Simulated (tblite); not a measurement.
Record of a relaxation.

Compound: C4H7ClFSi2 (doublet state).
Numbering: `[CH3:1][C:2]#[C:3][Si@@:4]([F:5])([SiH2:6])[CH2:7][Cl:8]` (hydrogens: H9, H10, H11 on C1; H12, H13 on Si6; H14, H15 on C7)
Bond orders are those of one Lewis drawing.

Computed with GFN2-xTB (tblite), gas phase: L-BFGS steps from a force-field or distance-geometry start until the largest atomic force falls under 0.01 eV/Å. 11 of its 157 geometries are shown.

Step 0: E = -674.6637 eV, largest atomic force 3.110 eV/Å
```
atom  x, y, z in Å  |  force x, y, z in eV/Å
C1      3.398    0.379    0.349   -0.717  -0.028   0.041
C2      1.984    0.106    0.022    2.976   0.559   0.709
C3      0.848   -0.129   -0.227   -2.787  -0.315  -0.843
Si4    -0.959   -0.464   -0.650    1.685  -1.770   1.776
F5     -0.979   -1.203   -2.071   -0.037  -0.095  -0.694
Si6    -1.841   -1.926    0.917   -0.156   0.531   0.111
C7     -2.009    1.037   -0.772   -0.777   1.364  -0.573
Cl8    -1.943    1.996    0.734   -0.030  -0.010  -0.017
H9      3.827   -0.431    0.947   -0.198   0.056  -0.117
H10     3.477    1.309    0.925   -0.106  -0.200  -0.155
H11     3.980    0.483   -0.566   -0.073  -0.012  -0.032
H12    -3.255   -2.267    0.599    0.247  -0.031   0.188
H13    -1.800   -1.364    2.308   -0.056  -0.328  -0.492
H14    -1.669    1.685   -1.581   -0.150   0.194   0.041
H15    -3.062    0.796   -0.955    0.178   0.086   0.057
```

Step 16: E = -674.9177 eV, largest atomic force 0.178 eV/Å
```
atom  x, y, z in Å  |  force x, y, z in eV/Å
C1      3.371    0.385    0.340    0.025   0.012  -0.010
C2      1.990    0.126    0.009   -0.061  -0.017  -0.007
C3      0.840   -0.076   -0.294    0.153   0.004   0.090
Si4    -0.920   -0.522   -0.574   -0.007   0.042   0.024
F5     -0.966   -1.171   -2.065   -0.040  -0.062  -0.049
Si6    -1.892   -1.914    0.940    0.065  -0.065   0.042
C7     -1.959    1.076   -0.806   -0.014   0.086   0.085
Cl8    -1.951    2.033    0.712   -0.028  -0.056  -0.107
H9      3.776   -0.435    0.933   -0.037  -0.036   0.000
H10     3.453    1.305    0.917   -0.023   0.041  -0.001
H11     3.963    0.483   -0.569    0.000   0.013  -0.029
H12    -3.267   -2.343    0.692   -0.087  -0.041  -0.038
H13    -1.823   -1.492    2.337    0.042  -0.015   0.045
H14    -1.620    1.741   -1.595    0.047   0.000  -0.024
H15    -2.997    0.811   -0.999   -0.035   0.095  -0.023
```

Step 31: E = -674.9471 eV, largest atomic force 0.107 eV/Å
```
atom  x, y, z in Å  |  force x, y, z in eV/Å
C1      3.335    0.405    0.316    0.015  -0.010   0.027
C2      1.951    0.140    0.011   -0.007  -0.011   0.022
C3      0.794   -0.096   -0.227   -0.082  -0.013  -0.013
Si4    -0.981   -0.506   -0.503   -0.018  -0.064  -0.027
F5     -1.052   -1.214   -1.971   -0.005   0.019  -0.019
Si6    -1.893   -1.983    0.970    0.000   0.022  -0.045
C7     -1.905    1.151   -0.844    0.040  -0.054  -0.061
Cl8    -1.989    2.128    0.646   -0.047   0.057   0.077
H9      3.734   -0.417    0.907    0.056  -0.048   0.030
H10     3.418    1.324    0.894    0.011   0.056  -0.008
H11     3.920    0.499   -0.598   -0.013   0.021  -0.032
H12    -3.264   -2.455    0.743    0.015   0.011   0.013
H13    -1.732   -1.720    2.397    0.007   0.004   0.033
H14    -1.410    1.770   -1.591    0.015   0.001  -0.020
H15    -2.930    0.982   -1.171    0.013   0.009   0.024
```

Step 47: E = -674.9518 eV, largest atomic force 0.023 eV/Å
```
atom  x, y, z in Å  |  force x, y, z in eV/Å
C1      3.325    0.405    0.321   -0.005   0.006  -0.012
C2      1.938    0.117    0.044    0.001  -0.012   0.004
C3      0.784   -0.126   -0.209   -0.014   0.002   0.007
Si4    -0.993   -0.514   -0.506    0.000   0.001  -0.007
F5     -1.071   -1.195   -1.987    0.005  -0.006   0.001
Si6    -1.893   -1.989    0.972   -0.006   0.000   0.002
C7     -1.887    1.160   -0.850    0.005  -0.006  -0.022
Cl8    -2.015    2.138    0.641   -0.011   0.001   0.017
H9      3.763   -0.403    0.906   -0.011   0.014  -0.007
H10     3.408    1.337    0.880   -0.006  -0.007   0.004
H11     3.873    0.505   -0.615    0.020  -0.001   0.000
H12    -3.265   -2.462    0.769   -0.006   0.004   0.005
H13    -1.703   -1.744    2.401    0.007   0.005  -0.010
H14    -1.363    1.775   -1.581    0.003   0.000   0.009
H15    -2.905    1.004   -1.206    0.016  -0.002   0.007
```

Step 62: E = -674.9533 eV, largest atomic force 0.036 eV/Å
```
atom  x, y, z in Å  |  force x, y, z in eV/Å
C1      3.315    0.411    0.313   -0.003   0.001  -0.002
C2      1.931    0.104    0.038    0.014   0.005   0.009
C3      0.777   -0.146   -0.203    0.004   0.003   0.002
Si4    -1.000   -0.528   -0.511    0.015  -0.005   0.000
F5     -1.059   -1.205   -1.994   -0.019   0.002  -0.001
Si6    -1.914   -1.993    0.967    0.003   0.000  -0.011
C7     -1.869    1.160   -0.851    0.006   0.015   0.032
Cl8    -2.055    2.106    0.657   -0.003  -0.030  -0.007
H9      3.765   -0.387    0.903   -0.014   0.003  -0.007
H10     3.382    1.345    0.872    0.001  -0.007  -0.007
H11     3.866    0.516   -0.621   -0.007   0.001   0.010
H12    -3.301   -2.441    0.814    0.006   0.019  -0.003
H13    -1.662   -1.749    2.386   -0.003  -0.005   0.019
H14    -1.308    1.790   -1.539    0.011   0.011  -0.022
H15    -2.872    1.025   -1.253   -0.012  -0.013  -0.011
```

Step 78: E = -674.9557 eV, largest atomic force 0.023 eV/Å
```
atom  x, y, z in Å  |  force x, y, z in eV/Å
C1      3.309    0.425    0.309    0.009   0.000   0.002
C2      1.931    0.103    0.025    0.007  -0.003  -0.005
C3      0.784   -0.167   -0.229    0.007  -0.004  -0.007
Si4    -0.991   -0.555   -0.532   -0.007   0.008   0.012
F5     -1.075   -1.234   -2.013    0.006   0.006   0.010
Si6    -1.930   -1.982    0.969    0.003   0.004   0.001
C7     -1.848    1.143   -0.850    0.001   0.007   0.008
Cl8    -2.136    1.993    0.698   -0.021  -0.001  -0.010
H9      3.760   -0.370    0.902    0.006  -0.005   0.004
H10     3.367    1.360    0.865   -0.008   0.003   0.003
H11     3.866    0.532   -0.622   -0.001  -0.002  -0.005
H12    -3.352   -2.318    0.859   -0.003   0.006   0.002
H13    -1.618   -1.764    2.381    0.000  -0.009  -0.014
H14    -1.251    1.817   -1.461    0.015  -0.001  -0.013
H15    -2.820    1.025   -1.326   -0.014  -0.009   0.013
```

Step 94: E = -674.9580 eV, largest atomic force 0.036 eV/Å
```
atom  x, y, z in Å  |  force x, y, z in eV/Å
C1      3.322    0.430    0.300   -0.003   0.002   0.003
C2      1.952    0.085    0.005   -0.006   0.009   0.010
C3      0.804   -0.184   -0.249   -0.004   0.001   0.008
Si4    -0.978   -0.563   -0.524   -0.004   0.003   0.002
F5     -1.083   -1.242   -2.004    0.018   0.004  -0.001
Si6    -1.960   -1.980    0.961   -0.031   0.017   0.006
C7     -1.841    1.133   -0.844   -0.005   0.003  -0.012
Cl8    -2.299    1.925    0.694    0.005  -0.013  -0.014
H9      3.784   -0.350    0.904   -0.009  -0.011  -0.007
H10     3.348    1.369    0.854    0.018   0.005  -0.003
H11     3.889    0.546   -0.623   -0.008  -0.004  -0.001
H12    -3.417   -2.145    0.931    0.008   0.002  -0.010
H13    -1.557   -1.862    2.362    0.026  -0.009   0.002
H14    -1.207    1.840   -1.376    0.001  -0.001   0.007
H15    -2.761    1.007   -1.412   -0.006  -0.007   0.010
```

Step 109: E = -674.9770 eV, largest atomic force 0.102 eV/Å
```
atom  x, y, z in Å  |  force x, y, z in eV/Å
C1      3.375    0.429    0.286    0.004   0.012   0.010
C2      1.980    0.142    0.046   -0.094  -0.027  -0.028
C3      0.815   -0.075   -0.186    0.090  -0.023   0.014
Si4    -0.947   -0.544   -0.474    0.000  -0.014  -0.018
F5     -0.943   -1.245   -1.952    0.034  -0.013   0.011
Si6    -2.107   -1.915    0.924   -0.018   0.005  -0.004
C7     -1.882    1.090   -0.861    0.013  -0.007   0.010
Cl8    -2.712    1.736    0.582   -0.015   0.013   0.025
H9      3.825   -0.371    0.875   -0.020   0.006  -0.004
H10     3.476    1.369    0.829   -0.005  -0.004   0.000
H11     3.906    0.510   -0.663   -0.015  -0.001   0.008
H12    -3.509   -1.617    1.242    0.065   0.016   0.016
H13    -1.416   -2.307    2.155   -0.017  -0.022   0.002
H14    -1.217    1.875   -1.210    0.012   0.065  -0.027
H15    -2.648    0.931   -1.615   -0.033  -0.008  -0.016
```

Step 125: E = -674.9951 eV, largest atomic force 0.101 eV/Å
```
atom  x, y, z in Å  |  force x, y, z in eV/Å
C1      3.388    0.427    0.288   -0.009  -0.007  -0.009
C2      1.988    0.151    0.066    0.002   0.031   0.009
C3      0.816   -0.039   -0.147   -0.034   0.001  -0.039
Si4    -0.942   -0.516   -0.456    0.041  -0.019  -0.023
F5     -0.849   -1.270   -1.906   -0.033   0.020   0.021
Si6    -2.161   -1.840    0.931   -0.093  -0.039   0.009
C7     -1.906    1.090   -0.894    0.005  -0.006   0.000
Cl8    -2.860    1.680    0.498    0.007   0.021   0.007
H9      3.836   -0.377    0.872    0.000   0.006   0.022
H10     3.502    1.369    0.824    0.013  -0.007   0.010
H11     3.906    0.496   -0.669    0.000   0.011   0.004
H12    -3.399   -1.337    1.532    0.077  -0.008   0.022
H13    -1.453   -2.657    1.922   -0.009   0.026  -0.030
H14    -1.251    1.909   -1.183    0.000  -0.005  -0.011
H15    -2.618    0.920   -1.700    0.032  -0.023   0.007
```

Step 140: E = -675.0349 eV, largest atomic force 0.215 eV/Å
```
atom  x, y, z in Å  |  force x, y, z in eV/Å
C1      3.330    0.465    0.339   -0.002   0.002   0.009
C2      1.957    0.141    0.037   -0.066   0.034   0.004
C3      0.811   -0.093   -0.267   -0.007  -0.033   0.011
Si4    -0.966   -0.550   -0.498   -0.059  -0.010   0.042
F5     -0.995   -1.375   -1.905    0.035   0.002  -0.018
Si6    -2.267   -1.737    0.948    0.098  -0.063   0.181
C7     -1.859    1.092   -0.946    0.002  -0.010   0.037
Cl8    -2.748    1.740    0.463   -0.008  -0.002   0.002
H9      3.767   -0.319    0.956    0.036  -0.034  -0.038
H10     3.383    1.405    0.886   -0.034   0.043   0.005
H11     3.896    0.563   -0.586    0.047  -0.034   0.012
H12    -2.805   -1.092    2.156    0.044  -0.042  -0.122
H13    -1.744   -3.050    1.383   -0.081   0.133  -0.077
H14    -1.172    1.875   -1.257    0.008   0.004  -0.026
H15    -2.594    0.943   -1.732   -0.012   0.009  -0.022
```

Step 156: E = -675.0422 eV, largest atomic force 0.010 eV/Å
```
atom  x, y, z in Å  |  force x, y, z in eV/Å
C1      3.320    0.462    0.358    0.000   0.000  -0.001
C2      1.945    0.152    0.048    0.006  -0.003  -0.004
C3      0.801   -0.086   -0.260   -0.003  -0.002  -0.003
Si4    -0.974   -0.539   -0.503   -0.001   0.002   0.003
F5     -0.982   -1.373   -1.905    0.003   0.001  -0.002
Si6    -2.242   -1.714    0.972   -0.009  -0.001   0.003
C7     -1.878    1.091   -0.965   -0.001   0.002   0.005
Cl8    -2.650    1.816    0.474   -0.002  -0.003   0.001
H9      3.750   -0.331    0.970   -0.002   0.004   0.002
H10     3.372    1.403    0.907    0.007  -0.001   0.002
H11     3.899    0.555   -0.560   -0.001   0.002   0.001
H12    -2.625   -1.093    2.239    0.001   0.001   0.002
H13    -1.861   -3.101    1.260    0.000  -0.006   0.002
H14    -1.207    1.846   -1.367    0.002   0.001  -0.006
H15    -2.673    0.919   -1.688   -0.002   0.003  -0.004
```

Task: Summarise the path.

Result: The energy falls by 0.3785 eV from step 0 to step 156; nine tenths of that is first reached at step 129. It rises by more than 0.2 meV at steps 1, 102, 105, 108, 111, 122, 131 and 134. The largest force goes from 3.110 to 0.010 eV/Å. Among the bonds Si4–C7 changes most, from 1.836 to 1.920 Å; the atoms move by 0.839 Å rms after alignment.

What follows is the cost of the whole relaxation. Hardware: an Arm Neoverse V1 with one thread (shared host). Cost: 1.6 s.
